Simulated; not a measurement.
The numbers below are computed, except where a source is named.
Species: U2+. Configuration: [Xe] 4f14 5d10 5f4 6s1.75 6p6 7p0.25 (fractional occupations, a model configuration). Level of theory: scalar-relativistic Kohn-Sham, OLYP, spin-polarised, spherical densities, point nucleus; open shells are filled with parallel spins first (spin-orbit coupling, left out, can overturn this in heavy ions) (a radial shooting solver on a logarithmic mesh with Libxc functionals).

X-ray form factor f0, the Fourier transform of the density (f0(0) = 90):

| sin(theta)/lambda (1/angstrom) | f0 (electrons) |
|---|---|
| 0.05 | 88.896 |
| 0.1 | 85.969 |
| 0.15 | 81.945 |
| 0.2 | 77.447 |
| 0.25 | 72.942 |
| 0.3 | 68.713 |
| 0.4 | 61.407 |
| 0.5 | 55.393 |
| 0.6 | 50.241 |
| 0.8 | 41.813 |
| 1 | 35.408 |
| 1.25 | 29.232 |
| 1.5 | 24.307 |
| 2 | 17.611 |

The run behind this took 0.38 s on one thread (processor not recorded).
